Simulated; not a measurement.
Consider the ligand exchange at a Ge–O bond: `FC(F)(F)[O][GeH2][Cl]` + H–F → `[F][GeH2][Cl]` + `OC(F)(F)F`.

Isolated molecules relaxed with PBE0-D4/def2-TZVP; ΔE leaves out vibrations. CCSD(T)/CBS adds triple-zeta CCSD(T) − MP2 to the extrapolated MP2 energy (def2 sets, frozen cores). This one scheme is used for every species. DFT in def2-TZVPP. For Ge outer-core shells are correlated without core-valence functions, which leaves a few kJ/mol of doubt a bond. Scalar relativity is left out up to krypton. Each species was taken in one conformer, which may not be the lowest.

| level | ΔE (eV) |
| --- | --- |
| ωB97X-V | -0.30 |
| ωB97M-V | -0.29 |
| PBE0 | -0.34 |
| MP2/def2-QZVPP | -0.20 |

What does CCSD(T)/CBS give? (Estimate.)

The calculation gave: -0.21 eV. The listed levels differ from it by -0.09, -0.08, -0.13, 0.01 eV.

Largest T1 diagnostic among the species: 0.011.

In def2-TZVPP, CCSD(T) changes the Hartree–Fock value by +0.17 eV (the triples alone add +0.02 eV) and MP2 changes it by +0.20 eV. The D4 term adds +0.11 eV with B3LYP and +0.06 eV with PBE0; it sums over pairs of atoms, weighted by their polarisabilities, and B3LYP, whose exchange is more repulsive, gets the larger term.

B3LYP here is the variant with VWN-RPA as its local correlation; programs differ in this.

CCSD(T)/CBS has its own doubt, a few kJ/mol and more with outer-core shells, so smaller differences from it don't rank the levels.

Wall-clock times of runs on species here (2 to 6 atoms): CCSD(T)/def2-QZVPP single point, 0.75 s; PBE0-D4/def2-TZVP vibrational analysis (3 runs), 1.2 to 60 s each. They ran on 2 threads (processor not recorded). The program was a development build.
